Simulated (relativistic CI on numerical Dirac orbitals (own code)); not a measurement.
**Line list: Electric-dipole lines, Ds LXXXII**

These numbers are calculated, not measured: Dirac-Coulomb-Breit CI, separate exchange-only KLI orbitals for each configuration, model QED, unscaled Slater integrals (own radial code, finite nucleus).

CI space (outside the closed core [Ar]): 3d10.4s, 3d10.4p, 3d10.4d, 3d10.4f, 3d10.5s, 3d10.5p, 3d10.5d, 3d9.4s2, 3d10.5f, 3d10.5g, 3d9.4p2, 3d8.4s.4p2, 3d9.4p.4d, 3d10.6s, 3d9.4s.4p, 3d10.6p, 3d8.4s.4d2, 3d9.4p.4f, 3d10.6d, 3d10.6f, 3d9.4d2, 3d8.4s.4f2, 3d9.4s.4d, 3d9.4d.4f, 3d10.7s, 3d9.4f2, 3d9.4s.4f, 3d10.8s, 3d8.4s2.4p, 3d8.4s2.4d, 3d9.4s.5s, 3d8.4s2.4f, 3d9.4s.5p, 3d8.4s.4p.4d, 3d9.4s.5d, 3d8.4s.4p.4f. Levels of other configurations are missing.

```csv
λ vac (nm),Lower,Upper,A (s⁻¹),gf,Branching (%)
0.20381,3d10.4p 2P°_1/2 [2],3d9.4p.4f 2P_1/2 [226],2.28e+15,2.84e+00,99.9
0.20381,3d10.4s 2S_1/2 [1],3d9.4s.4f 2P°_3/2 [194],2.06e+15,5.13e+00,99.9
0.20383,3d10.4s 2S_1/2 [1],3d9.4s.4f 2P°_1/2 [193],2.26e+15,2.81e+00,99.9
0.20403,3d10.4p 2P°_1/2 [2],3d9.4p.4f 2D_3/2 [225],2.29e+15,5.72e+00,98.0
0.21696,3d10.4p 2P°_3/2 [3],3d9.4p.4f 2S_1/2 [340],1.93e+15,2.73e+00,98.8
0.21703,3d10.4s 2S_1/2 [1],3d9.4s.4f 2P°_1/2 [134],1.89e+15,2.66e+00,99.9
0.21714,3d10.4s 2S_1/2 [1],3d9.4s.4f 2P°_3/2 [133],1.94e+15,5.47e+00,100.0
0.21714,3d10.4p 2P°_3/2 [3],3d9.4p.4f 2D_5/2 [339],1.93e+15,8.19e+00,97.9
0.21718,3d10.4p 2P°_3/2 [3],3d9.4p.4f 2P_3/2 [338],1.84e+15,5.20e+00,98.8
0.21727,3d10.4p 2P°_1/2 [2],3d9.4p.4f 2D_3/2 [172],1.96e+15,5.55e+00,99.9
0.21732,3d10.4p 2P°_1/2 [2],3d9.4p.4f 2P_1/2 [171],1.97e+15,2.80e+00,99.9
0.47703,3d10.4d 2D_3/2 [4],3d10.5f 2F°_5/2 [14],1.10e+14,2.26e+00,92.0
0.50273,3d10.4d 2D_5/2 [5],3d10.5f 2F°_7/2 [16],1.19e+14,3.62e+00,99.3
0.54995,3d10.4f 2F°_5/2 [6],3d10.5g 2G_7/2 [20],2.02e+14,7.33e+00,96.2
0.55950,3d10.4f 2F°_7/2 [7],3d10.5g 2G_9/2 [21],2.05e+14,9.63e+00,99.7
0.94362,3d10.5d 2D_5/2 [13],3d10.6f 2F°_7/2 [51],2.97e+13,3.17e+00,29.6
1.0580,3d9.4p2 2D_5/2 [22],3d9.4p.4d 2D°_5/2 [85],3.41e+13,3.43e+00,99.1
1.0627,3d9.4p2 2D_5/2 [22],3d9.4p.4d 2F°_7/2 [83],3.33e+13,4.50e+00,99.2
1.0632,3d9.4s.4p 2F°_5/2 [25],3d9.4s.4d 2G_7/2 [110],3.39e+13,4.60e+00,99.5
1.0644,3d9.4s.4p 2F°_7/2 [17],3d9.4s.4d 2G_9/2 [55],3.39e+13,5.75e+00,99.7
1.0696,3d10.4p 2P°_1/2 [2],3d10.4d 2D_3/2 [4],2.44e+13,1.67e+00,99.6
1.1273,3d9.4s2 2D_5/2 [12],3d9.4s.4p 2D°_5/2 [38],2.88e+13,3.29e+00,99.8
1.1309,3d9.4s2 2D_5/2 [12],3d9.4s.4p 2P°_3/2 [37],2.92e+13,2.24e+00,39.4
1.1328,3d9.4s2 2D_5/2 [12],3d9.4s.4p 2F°_7/2 [36],2.90e+13,4.46e+00,99.7
1.1408,3d9.4s.4d 2G_9/2 [55],3d9.4p.4d 2H°_11/2 [214],3.10e+13,7.26e+00,66.5
1.1424,3d10.4s 2S_1/2 [1],3d10.4p 2P°_3/2 [3],2.11e+13,1.65e+00,100.0
2.2308,3d10.5p 2P°_1/2 [9],3d10.5d 2D_3/2 [11],7.80e+12,2.33e+00,17.9
2.3864,3d10.5s 2S_1/2 [8],3d10.5p 2P°_3/2 [10],6.38e+12,2.18e+00,18.4
2.8213,3d10.4p 2P°_3/2 [3],3d10.4d 2D_5/2 [5],1.87e+12,1.34e+00,99.0
5.7641,3d10.5p 2P°_3/2 [10],3d10.5d 2D_5/2 [13],6.36e+11,1.90e+00,1.0
```

Terms are leading LS components. Brackets give the number of a level in order of energy, since labels repeat. The list gives strong lines, with weight on those to low levels, without lines whose two gauges differ by over a factor of 2.5, among the lowest 400 of 4281 levels, so that lines to higher ones, which can be the strongest, are missing. Levels whose partners in the same complex of configurations lie outside the list can be far off, and so can their lines. Rates are taken at the computed energies, electric ones in the length gauge.

At this charge energies of transitions that change n are usually good to better than 1 %, and those within a shell (Δn = 0) to a few per cent.

LS names give the leading component of a level, which can be under half, so a name can repeat, a term be missing and a line seem to break the LS rules.

Cost: the calculation behind this needed 9.9 s of wall time on one thread (processor not recorded).
